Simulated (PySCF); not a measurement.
# Structure elucidation problem

The spectra below were simulated for a compound C3H11NO2Si2.

1H NMR (300 MHz, computed): δ 5.73 (br s, 1H), 4.71 (q, 2H), 4.00 (t, 3H), 3.86 (s, 2H), 3.40 (s, 3H).

13C{1H} NMR (computed): δ 179.9 (C), 76.8 (CH2), 60.3 (CH3).

PySCF 2.14 calculation with structure optimised with GFN2-xTB and PBE0/pcSseg-1 with gauge-including orbitals; equivalent nuclei averaged, no solvent model, one computed conformer, non-relativistic Hamiltonian.

δ = σ(ref) − σ, references computed at the same level: TMS for 1H (σ = 31.72 ppm) and 13C (σ = 186.93 ppm).

Choose the structure that fits.
A. COCC(=O)N[SiH2][SiH3]
B. CO[Si@@H]([SiH3])NC(C)=O
C. CC(=O)N(C)[SiH2]O[SiH3]
D. CO[SiH2]O/C=C/[SiH2]N
E. CO[SiH2]O/C=C\[SiH2]N

## Answers

A. 

- The formula gives 1 degree of unsaturation (no ring in the answer).
- 3 carbon signals for 3 carbons: no two carbons are equivalent.
- Carbon types of the structure: 1 × C, 1 × CH2, 1 × CH3, leaving 6 H on heteroatoms.
- δC 179.9: amide carbonyl carbon; lone-pair donation from the attached heteroatom keeps it upfield of a ketone carbonyl.
- δC 76.8: sp3 CH2 bonded to O, α to a carbonyl; pulled downfield by the heteroatom.
- δC 60.3: methyl carbon bonded to O; the inductive effect lowers its shielding.
- δH 5.73: hydrogen on an amide-type nitrogen; labile proton, position sensitive to the medium.
- δH 3.40: hydrogen on a methyl carbon bonded to O; its carbon carries O, hence the downfield position.

The others: CO[SiH2]O/C=C\[SiH2]N would give 5 signals for carbon-bound and other non-exchanging H, not 4; CO[SiH2]O/C=C/[SiH2]N would give 5 signals for carbon-bound and other non-exchanging H, not 4; CO[Si@@H]([SiH3])NC(C)=O has carbons computed at 178.0, 51.8, 25.5, with a different DEPT pattern; CC(=O)N(C)[SiH2]O[SiH3] has carbons computed at 181.2, 31.9, 20.9, with a different DEPT pattern.

OH and NH positions are those of a molecule without intermolecular hydrogen bonds; in solution they move with solvent, concentration and temperature, and exchange usually removes their couplings. Shifts are as computed. Against solution values, carbons near 30 ppm lie about +3 ppm off and those near 130 ppm about +5 ppm. Of 1211 compounds with measured shifts, 218 miss one by over three times the rms of a fit or turn the order of signals round; such compounds aren't used in these exercises. Hydrogen bonding in solution deshields acid and N–H amide carbonyl carbons by as much as 10 ppm beyond these values. No couplings were computed; multiplicities are counted from neighbouring protons, with m where these are inequivalent, close in shift, in a saturated or five-membered ring or joined by F or P, and br s for small geminal =CH2 splittings.

Time and hardware: 5 timed runs behind this (PBE0/pcSseg-1 NMR shielding; inputs of 19 atoms) took 37 to 82 s of wall time each (median 62 s), on one thread of Arm Neoverse N1 or Arm Neoverse V1. The hosts were shared, so the times are rough.
